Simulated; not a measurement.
Species: No23+. Configuration: [Xe] 4f14 5d10 6s1.

Method: scalar-relativistic Kohn-Sham, PBE, spin-polarised, spherical densities, finite nucleus; open shells are filled with parallel spins first (spin-orbit coupling, left out, can overturn this in heavy ions); Fermi nuclear charge, rms radius 5.9 fm (estimated from 0.836 A^(1/3) + 0.57 fm); computed with a radial shooting solver on a logarithmic mesh with Libxc functionals.

Energy parts (eV):
| part | energy |
|---|---|
| total | -989365.17 |
| kinetic | 1223849.74 |
| electron-nucleus | -2514338.90 |
| Hartree | 316031.89 |
| exchange-correlation | -14907.91 |

Orbitals (lengths in bohr, moments of r in powers of bohr; <r^-3> diverges for s and p1/2; r(max) is where P^2 peaks; r(90%) holds 90 % of the orbital's charge):
| orbital | occ. | eigenvalue (eV) | <r^-3> | r(max) | <r^2> | r(90%) |
|---|---|---|---|---|---|---|
| 1s up | 1 | -150508.4 | - | 0.006633 | 0.0001927 | 0.0218 |
| 1s down | 1 | -150508.3 | - | 0.006633 | 0.0001927 | 0.0218 |
| 2s up | 1 | -29784.86 | - | 0.04084 | 0.002838 | 0.0765 |
| 2s down | 1 | -29784.76 | - | 0.04084 | 0.002838 | 0.0765 |
| 2p up | 3 | -23828.30 | 74710 | 0.03613 | 0.002707 | 0.0770 |
| 2p down | 3 | -23828.21 | 74710 | 0.03613 | 0.002707 | 0.0770 |
| 3s up | 1 | -8182.284 | - | 0.1166 | 0.01824 | 0.186 |
| 3s down | 1 | -8182.180 | - | 0.1166 | 0.01824 | 0.186 |
| 3p up | 3 | -6565.942 | 18900 | 0.1221 | 0.02050 | 0.199 |
| 3p down | 3 | -6565.838 | 18900 | 0.1221 | 0.02050 | 0.199 |
| 3d up | 5 | -5382.597 | 1886 | 0.1004 | 0.01725 | 0.188 |
| 3d down | 5 | -5382.495 | 1886 | 0.1004 | 0.01725 | 0.188 |
| 4s up | 1 | -2610.454 | - | 0.2581 | 0.08205 | 0.385 |
| 4s down | 1 | -2610.301 | - | 0.2581 | 0.08204 | 0.385 |
| 4p up | 3 | -2082.958 | 5282 | 0.2810 | 0.09873 | 0.425 |
| 4p down | 3 | -2082.788 | 5282 | 0.2810 | 0.09872 | 0.425 |
| 4d up | 5 | -1631.052 | 491.6 | 0.2832 | 0.1062 | 0.448 |
| 4d down | 5 | -1630.865 | 491.6 | 0.2831 | 0.1062 | 0.448 |
| 4f up | 7 | -1182.335 | 114.7 | 0.2407 | 0.09844 | 0.446 |
| 4f down | 7 | -1182.151 | 114.8 | 0.2407 | 0.09842 | 0.446 |
| 5s up | 1 | -1013.121 | - | 0.5183 | 0.3176 | 0.748 |
| 5s down | 1 | -1012.748 | - | 0.5184 | 0.3174 | 0.747 |
| 5p up | 3 | -834.6811 | 1517 | 0.5776 | 0.3973 | 0.838 |
| 5p down | 3 | -834.1811 | 1519 | 0.5775 | 0.3966 | 0.837 |
| 5d up | 5 | -667.1967 | 131.0 | 0.6298 | 0.4849 | 0.934 |
| 5d down | 5 | -666.4507 | 131.5 | 0.6293 | 0.4834 | 0.932 |
| 6s up | 1 | -515.8710 | - | 0.9607 | 1.020 | 1.32 |
| 6s down | 0 | -513.9444 | - | 0.9605 | 1.019 | 1.32 |

The highest occupied level is 6s up at -515.87 eV. The density falls to 0.001 e/bohr^3 at r = 1.77 bohr. For comparison, the ionisation energy in NIST's Atomic Spectra Database is 520 eV (theoretical). In exact Kohn-Sham theory the highest level is minus the ionisation energy, but local and semilocal functionals leave it too shallow, through self-interaction and a potential that decays too fast; potentials with the right tail come closer.

The calculation behind this took 0.3 s of wall time on one thread (processor not recorded).
